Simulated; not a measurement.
Reactions of CH₆BFGe, SMILES `C[B](F)[GeH3]`.

Gas-phase electronic energies from the program, PBE0-D4/def2-TZVP geometries. CCSD(T)/CBS adds triple-zeta CCSD(T) − MP2 to the extrapolated MP2 energy (def2 sets, frozen cores). This one scheme is used for every species, atoms too. DFT in def2-TZVPP. No spin–orbit coupling; open shells (•) take unrestricted orbitals. Spin–orbit coupling would lower the free atoms: a little for F. Bonds to Ga, Ge are less sure, by a few kJ/mol each and by 10 to 20 or more in all where they break to atoms, as the def2 sets lack core-valence functions. Scalar relativity is left out up to krypton. One conformer a species, not always the lowest. Close contacts that the SMILES don't draw, and that count in the energies: Ga···O 2.24 Å in `O[SiH2][CH2][GaH2]`; Ga···O 2.24 Å in `O[SiH]([GeH3])[CH2][GaH2]`; S···B 2.43 Å in `CB(F)C(O)S`.

```json
{"reaction": "`C[B](F)[GeH3]` + `FC1=CC(F)C1` → `C[BH][GeH3]` + `FC1=C[C@H](F)[C@H]1F`", "CCSD(T)/CBS(def2) (kcal/mol)": "54.2"}
{"reaction": "`C[B](F)[GeH3]` + `O[SiH2][CH2][GaH2]` → `O[SiH]([GeH3])[CH2][GaH2]` + `CBF`", "CCSD(T)/CBS(def2) (kcal/mol)": "?"}
{"reaction": "`C[B](F)[GeH3]` + `CNC(O)S` → `CB(F)C(O)S` + `C[NH][GeH3]`", "CCSD(T)/CBS(def2) (kcal/mol)": "-11.6"}
{"reaction": "`C[B](F)[GeH3]` + CH₃OH → `COB(C)F` + GeH₄", "CCSD(T)/CBS(def2) (kcal/mol)": "-37.6"}
{"reaction": "`C[B](F)[GeH3]` + `BO[CH2][AlH2]` → `C[B]([AlH2])[GeH3]` + `BOCF`", "CCSD(T)/CBS(def2) (kcal/mol)": "?"}
{"reaction": "`C[B](F)[GeH3]` → `C[B][GeH3]`• + F•", "CCSD(T)/CBS(def2) (kcal/mol)": "168.5"}
```

Fill in the missing values. (Best estimate.)

Computed: `C[B](F)[GeH3]` + `O[SiH2][CH2][GaH2]` → `O[SiH]([GeH3])[CH2][GaH2]` + `CBF`: -6.4 kcal/mol; `C[B](F)[GeH3]` + `BO[CH2][AlH2]` → `C[B]([AlH2])[GeH3]` + `BOCF`: +49.1 kcal/mol.

Largest T1 diagnostic: 0.014, for `BO[CH2][AlH2]`.

Wall times of runs on species here (5 to 14 atoms): PBE0-D4/def2-TZVPP single point (17 runs), 0.7 to 5.5 s each on 2 to 4 threads, plus one NVIDIA H100 GPU for one of the runs; PBE0-D4/def2-TZVP vibrational analysis (15 runs), 17 s to 2.8 min each on 2 to 4 threads, plus one NVIDIA H100 GPU for 2 of the runs. They ran on various AMD EPYC, Arm Neoverse and Intel Xeon processors (where recorded). Some hosts and some GPUs were shared with other jobs. The program was a development build.
